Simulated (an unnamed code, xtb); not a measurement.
One start, two levels: Cl5Si2 (intended: SMILES Cl[Si](Cl)[Si](Cl)(Cl)Cl), all coordinates scaled by 0.88.

```xyz
7

Cl     1.2956     0.5202    -2.0536
Si    -0.2207     0.5658    -1.1117
Cl    -0.5829     2.2871    -0.7921
Si    -0.0931    -0.5340     0.6007
Cl     1.1850    -0.2403     1.8153
Cl    -1.6531    -0.3617     1.4461
Cl     0.0692    -2.2371     0.0953
```
Charge 0, spin multiplicity 2.

With GFN2-xTB in xtb 6.7.1 the first stationary point (very flat minimum (lowest mode 16 cm⁻¹; its symmetry is not resolved)) lies 5.38 eV below the start; the intended bonds are there.

### Question
What does B3LYP (VWN5)/def2-TZVP, unrestricted (unnamed code) give from the same start?

### Answer
The same connectivity: the first stationary point (minimum) lies 6.48 eV below the start; the intended bonds are there; point group Cs.
Bond lengths (Å): Cl1–Si2 2.067, Si2–Cl3 2.067, Si2–Si4 2.375, Si4–Cl5 2.053, Si4–Cl6 2.052, Si4–Cl7 2.052; angles (°): Cl1–Si2–Cl3 109.5, Cl1–Si2–Si4 108.9, Cl3–Si2–Si4 108.9, Si2–Si4–Cl5 113.2, Si2–Si4–Cl6 108.1, Si2–Si4–Cl7 108.1, Cl5–Si4–Cl6 109.1, Cl5–Si4–Cl7 109.1, Cl6–Si4–Cl7 109.1. GFN2-xTB: This xTB method has no spin polarisation; the multiplicity only sets the occupations.
B3LYP (VWN5): <S²> = 0.75. Bonds are judged by distance (1.2 times the sum of covalent radii, 1.32 for bridging hydrogen, 1.5 where pieces are held stiffly; atoms across a flat four-ring of two O, N, S or halogen bridges, and doubly bridged s-block atoms, are not joined).
